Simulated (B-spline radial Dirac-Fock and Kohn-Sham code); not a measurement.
# Subshell cross sections of Ga³⁺, photon energy 3030 eV

System: gallium as Ga³⁺, configuration 1s2 2s2 2p6 3s2 3p6 3d10.

Input of the calculation (task.json; shells as n, l, electrons):

```json
{"items": [{
  "Z": 31,
  "q": 3,
  "cfg": [[1, 0, 2], [2, 0, 2], [2, 1, 6], [3, 0, 2], [3, 1, 6], [3, 2, 10]],
  "A": 69,
  "rrms": 3.9973,
  "do": ["binding", "quiet", "photo"],
  "hv": [31.6, 39.0, 106.0, 144.0, 221.0, 310.0, 537.0, 712.0, 1700.0, 1970.0, 2050.0, 2390.0, 3030.0, 3570.0, 4580.0, 11700.0, 16200.0, 25000.0, 28100.0, 30600.0, 34300.0, 110000.0, 114000.0, 119000.0]
}]}
```

Command: `python xray_run.py task.json out`

Method: Dirac-Hartree-Slater photoionisation with all multipoles and Dirac-Fock thresholds. Computed with an atomic code on a B-spline grid. The asymmetry parameter β is from the dipole term alone. Kinetic energies are from the vacuum level.

The last column is dσ/dΩ = σ/(4π) · [1 + β P₂(cos θ)] at θ = 90° from the polarisation vector of linearly polarised light.

```tsv
subshell	electrons	binding (eV)	kinetic (eV)	σ (kb)	β	dσ/dΩ (kb/sr)
L1 (2s)	2	1350.0	1680.0	24.8	2.00	≈ 0
L2 (2p1/2)	2	1188.7	1841.3	21.9	1.40	0.521
L3 (2p3/2)	4	1161.6	1868.4	41.3	1.42	0.950
M1 (3s)	2	206.8	2823.2	3.87	2.00	≈ 0
M2 (3p1/2)	2	154.0	2876.0	2.48	1.36	0.0635
M3 (3p3/2)	4	150.4	2879.6	4.66	1.38	0.116
M4 (3d3/2)	4	61.20	2968.8	0.455	0.77	0.0224
M5 (3d5/2)	6	60.77	2969.2	0.658	0.75	0.0327
```

Branching ratios of the spin-orbit partners (statistical value in brackets): 2p 1.89 (2.00), 3p 1.88 (2.00), 3d 1.45 (1.50).

Run: 4.2 s of CPU time on 1 thread of Neoverse-N1 (shared host), peak memory 0.40 GiB.
